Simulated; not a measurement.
Question: Np, 93 electrons, occupied as [Rn] 5f(up 3.5, down 0.5) 6d(up 0.5, down 0.5) 7s2 (fractional occupations, a model configuration). All-electron calculation, scalar-relativistic Kohn-Sham, PBEsol, spin-polarised, spherical densities, finite nucleus; Fermi nuclear charge, rms radius 5.7436 fm. Program: a radial shooting solver on a logarithmic mesh with Libxc functionals. Some entries of the table are withheld. Estimate them.

orbital,occ.,eigenvalue (eV),r(max) (bohr)
1s down,1,-118986.6,0.007975
1s up,1,-118986.6,0.007975
2s up,1,-22343.97,0.04753
2s down,1,-22343.96,0.04753
2p up,3,-18510.07,0.04071
2p down,3,-18510.06,0.04071
3s up,1,-5662.944,0.1346
3s down,1,-5662.665,0.1346
3p up,3,-4600.902,0.1376
3p down,3,-4600.611,0.1376
3d up,5,-3690.873,0.1125
3d down,5,-3690.645,0.1125
4s up,1,-1452.921,0.2995
4s down,1,-1452.728,0.2995
4p up,3,-1105.891,0.3205
4p down,3,-1105.723,0.3206
4d up,5,-760.7957,0.3235
4d down,5,-760.6126,0.3235
4f up,7,-396.8990,0.2803
4f down,7,-396.6194,0.2803
5s up,1,-325.7184,0.6208
5s down,1,-324.7768,0.6204
5p up,3,-217.7797,0.6903
5p down,3,-216.5361,0.6895
5d up,5,-105.2649,0.7795
5d down,5,-103.7035,0.7780
6s up,1,-50.6198,1.316
6s down,1,-48.9659,1.318
6p up,3,-24.5809,1.573
6p down,3,-23.3182,1.581
5f up,3.5,(1),(2)
7s up,1,-4.4245,3.383
7s down,1,-4.2287,3.455
5f down,0.5,(3),(4)
6d up,0.5,-2.4998,2.330
6d down,0.5,-2.0620,2.405

Answer: 
(1) 5f up eigenvalue (eV): -4.9881
(2) 5f up r(max) (bohr): 1.019
(3) 5f down eigenvalue (eV): -3.3988
(4) 5f down r(max) (bohr): 1.018

Time and hardware: the calculation behind this took 0.31 s on one thread (processor not recorded).
